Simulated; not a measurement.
Cu(CNMe)F (C2H3CuFN). Charge 0, multiplicity 1. Geometry PBE-D4/def2-SVP; atoms count from 1.

```xyz
8

Cu   -0.1161   -1.2504   -2.3912
C    -0.0389   -0.4298   -0.8198
N     0.0080    0.1158    0.2302
C     0.0722    0.7713    1.4744
H     0.9458    0.4117    2.0563
H    -0.8480    0.5754    2.0627
H     0.1715    1.8669    1.3296
F    -0.1945   -2.0609   -3.9422
```

(1) Estimate the Mulliken populations from the PBE0/def2-TZVP orbitals of the program.

(2) And the Mayer bond orders between bonded heavy atoms (over 0.3)?

Results:

(1) 
```
atom  charge (e)  d electrons
 Cu1        0.48         9.71
  C2       -0.25            –
  N3        0.05            –
  C4       -0.27            –
  H5        0.18            –
  H6        0.18            –
  H7        0.18            –
  F8       -0.53            –
```
Mulliken values and Mayer orders depend strongly on the basis.

(2) Cu1–C2 0.79 (1.77 Å); Cu1–F8 0.84 (1.75 Å); C2–N3 2.27 (1.18 Å); N3–C4 0.93 (1.41 Å).
